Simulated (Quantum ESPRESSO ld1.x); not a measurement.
Pu+, configuration [Rn] 5f6 7s1.

Method: Dirac Kohn-Sham, PBE, spin-unpolarised, spherical densities, point nucleus; open shells are shared between the two j in proportion to 2j + 1; speed of light set to 411.108 atomic units (3 times the physical value, a model run); computed with ld1.x of Quantum ESPRESSO 7.5.

Energy parts (eV):
| part | energy |
|---|---|
| total | -741395 |
| kinetic | 754249 |
| electron-nucleus | -1770400 |
| Hartree | 287131 |
| exchange-correlation | -12375 |

Orbitals (lengths in bohr, moments of r in powers of bohr; r(90%) holds 90 % of the orbital's charge):
1s1/2: occ. 2; eigenvalue (eV) -106503; <r> 0.01580; r(90%) 0.0282; <r^4> 2.859e-07
2s1/2: occ. 2; eigenvalue (eV) -18688.7; <r> 0.06599; r(90%) 0.101; <r^4> 0.00004395
2p1/2: occ. 2; eigenvalue (eV) -18089.5; <r> 0.05544; r(90%) 0.0897; <r^4> 0.00002701
2p3/2: occ. 4; eigenvalue (eV) -17743.9; <r> 0.05647; r(90%) 0.0911; <r^4> 0.00002866
3s1/2: occ. 2; eigenvalue (eV) -4744.35; <r> 0.1647; r(90%) 0.240; <r^4> 0.001418
3p1/2: occ. 2; eigenvalue (eV) -4451.93; <r> 0.1560; r(90%) 0.232; <r^4> 0.001225
3p3/2: occ. 4; eigenvalue (eV) -4373.32; <r> 0.1578; r(90%) 0.235; <r^4> 0.001278
3d3/2: occ. 4; eigenvalue (eV) -3835.07; <r> 0.1365; r(90%) 0.210; <r^4> 0.0008113
3d5/2: occ. 6; eigenvalue (eV) -3813.74; <r> 0.1371; r(90%) 0.211; <r^4> 0.0008234
4s1/2: occ. 2; eigenvalue (eV) -1211.66; <r> 0.3508; r(90%) 0.499; <r^4> 0.02714
4p1/2: occ. 2; eigenvalue (eV) -1075.95; <r> 0.3498; r(90%) 0.503; <r^4> 0.02777
4p3/2: occ. 4; eigenvalue (eV) -1055.46; <r> 0.3533; r(90%) 0.508; <r^4> 0.02887
4d3/2: occ. 4; eigenvalue (eV) -805.815; <r> 0.3487; r(90%) 0.514; <r^4> 0.02972
4d5/2: occ. 6; eigenvalue (eV) -800.735; <r> 0.3498; r(90%) 0.515; <r^4> 0.03010
4f5/2: occ. 6; eigenvalue (eV) -456.063; <r> 0.3352; r(90%) 0.516; <r^4> 0.02999
4f7/2: occ. 8; eigenvalue (eV) -454.581; <r> 0.3358; r(90%) 0.517; <r^4> 0.03019
5s1/2: occ. 2; eigenvalue (eV) -266.367; <r> 0.7214; r(90%) 1.02; <r^4> 0.4714
5p1/2: occ. 2; eigenvalue (eV) -213.175; <r> 0.7508; r(90%) 1.07; <r^4> 0.5684
5p3/2: occ. 4; eigenvalue (eV) -208.226; <r> 0.7584; r(90%) 1.08; <r^4> 0.5920
5d3/2: occ. 4; eigenvalue (eV) -116.521; <r> 0.8410; r(90%) 1.22; <r^4> 0.9697
5d5/2: occ. 6; eigenvalue (eV) -115.505; <r> 0.8440; r(90%) 1.23; <r^4> 0.9838
6s1/2: occ. 2; eigenvalue (eV) -41.6884; <r> 1.633; r(90%) 2.33; <r^4> 12.86
6p1/2: occ. 2; eigenvalue (eV) -27.2534; <r> 1.847; r(90%) 2.67; <r^4> 22.22
6p3/2: occ. 4; eigenvalue (eV) -26.5198; <r> 1.871; r(90%) 2.71; <r^4> 23.45
5f5/2: occ. 2.57143; eigenvalue (eV) -13.2435; <r> 1.261; r(90%) 2.03; <r^4> 8.389
5f7/2: occ. 3.42857; eigenvalue (eV) -13.1037; <r> 1.265; r(90%) 2.03; <r^4> 8.532
7s1/2: occ. 1; eigenvalue (eV) -7.6320; <r> 4.321; r(90%) 6.21; <r^4> 638.1

The highest occupied level is 7s1/2 at -7.632 eV. The density falls to 0.001 e/bohr^3 at r = 4.71 bohr.

Time and hardware: the calculation behind this took 0.99 s of wall time on one thread (processor not recorded).
